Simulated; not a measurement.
Reactions of `C#C[SiH](F)OC`.

Gas-phase electronic energies from the program, PBE0-D4/def2-TZVP geometries. CBS: MP2 limit from def2 TZ/QZ plus the TZ coupled-cluster correction, frozen cores. This one scheme is used for every species. One conformer a species, not always the lowest.

Question: Order these by ΔE at CCSD(T)/CBS, lowest first. (Estimate.)
A. `C#C[SiH](F)OC` + `O[SiH2]F` → `C#CO[SiH2]F` + `CO[SiH2]F`
B. `C#C[SiH](F)OC` + H₂S → `CO[SiH](F)S` + acetylene
C. `C#C[SiH](F)OC` + H₂O → `CO[SiH](O)F` + acetylene
D. `C#C[SiH](F)OC` + `OB([SiH3])Cl` → `COB([SiH3])Cl` + `C#C[SiH](O)F`
E. `C#C[SiH](F)OC` + `N=CO` → `C#C/N=C/O` + `CO[SiH2]F`
F. `C#C[SiH](F)OC` + `[OH][AlH][SH]` → `C[S][AlH][OH]` + `C#C[SiH](O)F`
G. `C#C[SiH](F)OC` + `CC[SiH2]F` → `CO[SiH](F)CC[SiH2]F` + acetylene

Answer: C (-72.9 kJ/mol), F (-36.0 kJ/mol), B (-17.0 kJ/mol), D (-4.1 kJ/mol), G (+45.3 kJ/mol), E (+97.3 kJ/mol), A (+154.6 kJ/mol).

Largest T1 diagnostic: 0.015, for `C#C/N=C/O`.

Wall times of runs on species here: PBE0-D4/def2-TZVP vibrational analysis (16 runs), 0.8 s to 4.3 min each. They ran on 2 to 4 threads of various AMD EPYC, Arm Neoverse and Intel Xeon processors (where recorded), plus one NVIDIA H100 GPU for one of the runs. Some shared hosts and GPUs; development build.
